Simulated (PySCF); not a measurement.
Y2(mu-F)2(F)4 (F₆Y₂), SMILES [F][Y]([F])[F].[F][Y]([F])[F] (of the two monomers; the molecule is their bridged dimer), neutral, multiplicity 1.

Coordinates come from a B3LYP-D3(BJ)/def2-SVP optimisation. The def2 effective core potentials stand for the cores of Y; spin–orbit coupling is left out.

Method: B3LYP-D3(BJ)/def2-SVP in PySCF.

Frequencies are harmonic and unscaled.

Problem. Estimate the vibrational spectrum. (Estimate from the structure and the level; the computed values follow.)

Solution. 
```
mode  ν (cm⁻¹)  IR (km/mol)  moving atoms (share of kinetic energy)
----  --------  -----------  --------------------------------------
1           38          4.4                                  F 99 %
2           58          0.0                                 F 100 %
3           70          0.0                          F 65 %, Y 35 %
4           82         70.9                          F 82 %, Y 18 %
5           95          0.0                          F 57 %, Y 43 %
6          115          0.0                          F 88 %, Y 12 %
7          128          0.0                                 F 100 %
8          138         34.2                          F 88 %, Y 12 %
9          191         26.8                          F 88 %, Y 12 %
10         199          0.0                          Y 64 %, F 36 %
11         361          0.0                          F 88 %, Y 12 %
12         386        126.1                          F 79 %, Y 21 %
13         433          0.0                          F 90 %, Y 10 %
14         447        318.6                          F 83 %, Y 17 %
15         604        175.7                          F 90 %, Y 10 %
16         623          0.0                          F 86 %, Y 14 %
17         627          0.0                          F 75 %, Y 25 %
18         634        351.7                          F 74 %, Y 26 %
```
